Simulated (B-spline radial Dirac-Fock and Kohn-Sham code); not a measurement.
**2p1/2 emission of Rn⁷⁺**

System: the Rn⁷⁺ ion in the configuration [Xe] 4f14 5d10 6s1.

Input file task.json (cfg lists n, l and occupation; rrms is the nuclear radius in fm):

```json
{"items": [{
  "Z": 86,
  "q": 7,
  "cfg": [[1, 0, 2], [2, 0, 2], [2, 1, 6], [3, 0, 2], [3, 1, 6], [3, 2, 10], [4, 0, 2], [4, 1, 6], [4, 2, 10], [4, 3, 14], [5, 0, 2], [5, 1, 6], [5, 2, 10], [6, 0, 1]],
  "A": 222,
  "rrms": 5.6915,
  "do": ["binding", "quiet", "decay"],
  "holes": ["K", "L1", "L2", "L3", "M1", "M2", "M3", "M4", "M5", "N1", "N2", "N3", "N4", "N5", "N6", "N7"]
}]}
```

Launch: `python xray_run.py task.json out`

The computed values come from an atomic code on a B-spline grid: independent-particle rates on relativistic LDA orbitals of the hole state (multipoles up to L = 3, Coulomb Auger matrix elements, transition energies from Dirac-Fock).

```
 line  multipole  energy (eV)  rate (s⁻¹)  share (%)
L2-M1         E1      12847.8    9.51e+13       2.08
L2-M3         E2      13794.1    4.30e+12     0.0939
L2-M4         E1      14316.1    3.56e+15       77.7
L2-N1         E1      16233.0    2.53e+13      0.552
L2-N3         E2      16534.0    1.24e+12     0.0270
L2-N4         E1      16766.3    7.54e+14       16.5
L2-N6         E2      17101.4    3.85e+12     0.0841
L2-O1         E1            –    6.05e+12      0.132
L2-O4         E1      17285.8    1.27e+14       2.78
```

The listed lines hold 100.0 % of the radiative rate. A dash stands for an energy that rests on an unreliable hole state. The radiative width is 3.01 eV in the length form and 3.08 eV in the velocity form; the two differ because the transition energies are not eigenvalue differences of the potential that gave the orbitals.
